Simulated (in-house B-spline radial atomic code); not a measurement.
Ionisation energies along the 84-electron series, configuration [Xe] 4f14 5d10 6s2 6p4, as differences of self-consistent energies. Dirac energy differences include first-order Breit, QED and recoil terms. NIST's values go from ground level to ground level; the uncertainty of those that are theory runs from under 0.1 % in few-electron ions to several per cent in heavy many-electron ones. Computed with a B-spline radial code for spherical atoms: Dirac-Hartree-Fock, average of the configuration, finite nuclei.

```tsv
ion	configuration after	ionisation energy (eV)	IE/(q+1)² (eV)	Breit and QED recoil part (eV)	tabulated value (eV)	tabulated kind	computed minus tabulated (eV)
Po	[Xe] 4f14 5d10 6s2 6p3	8.58	8.5756	-0.0068637	8.41807	measured	0.16
At+	[Xe] 4f14 5d10 6s2 6p3	18.10	4.5246	-0.015829	17.88	semi-empirical	0.22
Rn2+	[Xe] 4f14 5d10 6s2 6p3	29.12	3.2352	-0.026458	29.4	semi-empirical	-0.28
Fr3+	[Xe] 4f14 5d10 6s2 6p3	41.45	2.5904	-0.038531	39.1	tabulated theory	2.35
Ra4+	[Xe] 4f14 5d10 6s2 6p3	54.98	2.1992	-0.052026	52.9	tabulated theory	2.08
Ac5+	[Xe] 4f14 5d10 6s2 6p3	69.65	1.9347	-0.066928	67	tabulated theory	2.65
Th6+	[Xe] 4f14 5d10 6s2 6p3	85.41	1.743	-0.083283	82	tabulated theory	3.41
Pa7+	[Xe] 4f14 5d10 6s2 6p3	102.22	1.5971	-0.10111	98.9	tabulated theory	3.32
U8+	[Xe] 4f14 5d10 6s2 6p3	120.05	1.4821	-0.12046	116	tabulated theory	4.05
```

Where a p, d or f electron is removed, the computed value is a mean over both j, so part of the spin-orbit splitting enters the gap to the tabulated one, beside averaging over terms, missing correlation and the tabulated value's own uncertainty.

Timing: 18 timed runs behind this took 1.4 to 1.8 s of wall time each (median 1.7 s), on one thread (processor not recorded).
